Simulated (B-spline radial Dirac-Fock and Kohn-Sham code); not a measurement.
Core and valence levels of Pu⁴⁵⁺

System: plutonium as Pu⁴⁵⁺, configuration [Kr] 4d10 4f3; nuclear rms radius 5.8948 fm (A = 244).

The run's input, task.json:

```json
{"items": [{
  "Z": 94,
  "q": 45,
  "cfg": [[1, 0, 2], [2, 0, 2], [2, 1, 6], [3, 0, 2], [3, 1, 6], [3, 2, 10], [4, 0, 2], [4, 1, 6], [4, 2, 10], [4, 3, 3]],
  "A": 244,
  "rrms": 5.8948,
  "do": ["binding"]
}]}
```

Run with: `python xray_run.py task.json out`

These are calculated numbers from an atomic code on a B-spline grid; the model is Dirac-Fock energy differences between relaxed states, corrected for Breit and QED terms. The model has no electron correlation. Energies are counted from the vacuum level.

All terms are in eV, carry their sign (relaxation lowers the binding energy) and add up to the binding energy; ⟨r⟩ is the mean radius of the orbital in the initial state.

```
subshell  −ε (Koopmans)  relaxation    Gaunt  retardation  self-energy  vacuum polarisation  binding energy  ⟨r⟩ (bohr)
      1s       124680.9      -78.19  -573.78        55.69      -372.76                96.00        123807.9       0.013
      2s        25283.2      -36.15   -71.90         5.75       -61.87                15.41         25134.4       0.055
   2p1/2        24443.2      -41.98  -120.27        11.45        -6.11                 1.96         24288.2       0.044
   2p3/2        20177.1      -35.66   -76.02        18.22        -5.76                -0.44         20077.4       0.055
      3s         7963.6      -12.39   -15.32         1.27       -14.75                 3.67          7926.1       0.142
   3p1/2         7585.0      -13.70   -24.98         1.97        -1.87                 0.52          7546.9       0.133
   3p3/2         6573.3      -11.28   -15.63         3.86        -1.61                -0.13          6548.5       0.151
   3d3/2         5985.2      -14.06   -11.38         1.09         0.87                -0.15          5961.6       0.130
   3d5/2         5783.8      -13.19    -8.23         1.19         0.36                -0.14          5763.8       0.135
      4s         3371.9       -2.32    -4.64         0.46        -4.46                 1.11          3362.0       0.295
   4p1/2         3198.2       -2.50    -7.32         0.63        -0.55                 0.16          3188.6       0.291
   4p3/2         2891.6       -1.94    -4.51         1.21        -0.49                -0.04          2885.8       0.320
   4d3/2         2616.8       -2.22    -3.09         0.36         0.24                -0.04          2612.1       0.310
   4d5/2         2557.1       -2.01    -2.18         0.41         0.09                -0.04          2553.4       0.318
      4f         2233.2       -2.50    -0.58         0.12         0.19                -0.03          2230.4       0.294
```

For the deepest level, K (1s), the Breit terms make up -0.418 % of the binding energy, QED -0.224 % and orbital relaxation -0.063 %.

Spin-orbit splittings: 2p 4210.8 eV, 3p 998.4 eV, 3d 197.8 eV, 4p 302.8 eV, 4d 58.68 eV.

Going to the tabulated ground configuration of the next ion removes an electron from N6,7 (4f), computed at 2230.4 eV. NIST lists 2230 ± 110 eV as the ionisation energy of this species (theoretical), -0.42 eV from the computed value, within the stated uncertainty.
